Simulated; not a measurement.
Input file:

```yaml
crystal:
  periodic: [false, false, false]
  atoms:
    - { symbol: Al, position_ang: [-0.5767, -0.5149, -0.3472] }
    - { symbol: "N", position_ang: [0.3964, 1.4891, -0.1245] }
    - { symbol: O, position_ang: [-0.5039, -0.9805, -1.9127] }
    - { symbol: O, position_ang: [-1.703, -0.6598, 0.8346] }
    - { symbol: H, position_ang: [1.2813, 0.6267, 0.3882] }
    - { symbol: S, position_ang: [1.7198, -1.0554, 0.8352] }
    - { symbol: H, position_ang: [0.1428, 2.1643, 0.5812] }
    - { symbol: H, position_ang: [0.8211, 1.952, -0.9154] }
    - { symbol: H, position_ang: [-0.299, -1.3031, -2.7747] }
    - { symbol: H, position_ang: [-2.4334, -0.8225, 1.4102] }
    - { symbol: H, position_ang: [1.1547, -0.896, 2.0252] }
basis:
  gaussian: { orbitals: def2-SVP }
hamiltonian:
  xc: pbe
relax:
  f_tol: 0.15
  max_steps: 25
  restrain:
    - { distance: [0, 5], at: 2.26, k: 30.0 }
    - { distance: [4, 1], at: 1.02, k: 30.0 }
    - { distance: [0, 1], at: 3.22, k: 30.0 }
    - { distance: [4, 5], at: 2.66, k: 30.0 }
```

Command:

```bash
$ dft run input.yaml --threads 2 --pin off --max-ram 3072MiB --backend cpu --events-out ev --progress --plain --runs-dir out
```

Hardware: 2 threads of Intel(R) Xeon(R) 6975P-C (Granite Rapids), with other jobs on the host.

Roughly how long does this run take, and how much memory?

17 s, with a peak of 0.17 GiB, for 12 ionic steps.
